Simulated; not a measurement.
`F[SiH2][SiH](F)F` + `BNC` → `BN(C)[SiH2]F` + `F[SiH2]F`  (cleavage of the Si–Si bond)

Gas-phase electronic energies from the program, PBE0-D4/def2-TZVP geometries. CBS: MP2 limit from def2 TZ/QZ plus the TZ coupled-cluster correction, frozen cores. This one scheme is used for every species. DFT in def2-TZVPP. One conformer a species, not always the lowest.

```json
{"level": "ωB97X-V", "ΔE (kJ/mol)": "-73.9"}
{"level": "B2PLYP", "ΔE (kJ/mol)": "-78.5"}
{"level": "HF/def2-TZVPP", "ΔE (kJ/mol)": "-87.2"}
{"level": "CCSD/def2-TZVPP", "ΔE (kJ/mol)": "-84.1"}
```

(1) What does CCSD(T)/CBS give? (Estimate.)

Largest T1 diagnostic among the species: 0.012.

Answers

(1) The calculation gave: -82.4 kJ/mol. The listed levels differ from it by 8.5, 3.9, -4.8, -1.7 kJ/mol.

The D4 term adds −4.7 kJ/mol with B3LYP and −2.5 kJ/mol with PBE0; it sums over pairs of atoms, weighted by their polarisabilities, and B3LYP, whose exchange is more repulsive, gets the larger term. From PBE to PBE0 (25 % exact exchange), in def2-TZVPP and without D4, ΔE moves by −9.1 kJ/mol.

B3LYP here is the variant with VWN-RPA as its local correlation; programs differ in this.

CCSD(T)/CBS has its own doubt, a few kJ/mol and more with outer-core shells, so smaller differences from it don't rank the levels.

Wall times of runs on species here (5 to 12 atoms): PBE0-D4/def2-TZVPP single point (4 runs), 0.6 to 2.9 s each; CCSD(T)/def2-TZVPP single point (4 runs), 1.7 s to 2.9 min each. They ran on 4 threads of various AMD EPYC and Arm Neoverse processors. The hosts were shared, so the times are rough. The program was a development build.
